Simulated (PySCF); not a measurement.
Someone meant to run R2SCAN/6-31G* (PySCF) on C3H6Cl, doublet, geometry from GFN2-xTB.

The PySCF input:
```python
from pyscf import gto, scf, dft

mol = gto.M(
    atom='''
C    -2.12999522    1.03615622   -2.11764747
C     0.11071286    0.03122463   -0.76926223
C     2.71956711    0.81073331   -1.42884443
Cl   -0.36847923   -1.07348950    2.24298351
H    -2.59874139    2.96355710   -1.51142786
H    -1.75795133    1.09161519   -4.14021631
H    -3.78206378   -0.13860465   -1.76890223
H     4.09572167   -0.50478890   -0.64998836
H     3.17465566    2.69519144   -0.69140884
H     2.93081757    0.87366646   -3.47425141
''',
    basis='6-31g*',
    charge=0,
    spin=1,
    verbose=3,
)

mf = dft.UKS(mol)
mf.xc = 'r2scan'
mf.kernel()
```

Output, abridged:

```
SCF not converged.
SCF energy = -562.335166876313 after 50 cycles  <S^2> = 0.75571439  2S+1 = 2.0057063
```

Q: Find the mistake and give the fix.

A: Coordinates in bohr were typed where the program reads ångström. The run doesn't converge: `SCF not converged.`. Mend: convert the coordinates to ångström or declare the unit.
```diff
     atom='''
-C    -2.12999522    1.03615622   -2.11764747
-C     0.11071286    0.03122463   -0.76926223
-C     2.71956711    0.81073331   -1.42884443
-Cl   -0.36847923   -1.07348950    2.24298351
-H    -2.59874139    2.96355710   -1.51142786
-H    -1.75795133    1.09161519   -4.14021631
-H    -3.78206378   -0.13860465   -1.76890223
-H     4.09572167   -0.50478890   -0.64998836
-H     3.17465566    2.69519144   -0.69140884
-H     2.93081757    0.87366646   -3.47425141
+C    -1.127145    0.548310   -1.120611
+C     0.058587    0.016523   -0.407076
+C     1.439133    0.429022   -0.756112
+Cl   -0.194991   -0.568066    1.186936
+H    -1.375195    1.568247   -0.799813
+H    -0.930268    0.577658   -2.190908
+H    -2.001382   -0.073346   -0.936063
+H     2.167363   -0.267123   -0.343959
+H     1.679955    1.426234   -0.365878
+H     1.550922    0.462324   -1.838495
 ''',
```
The mended run converges to -577.95438 Eh.
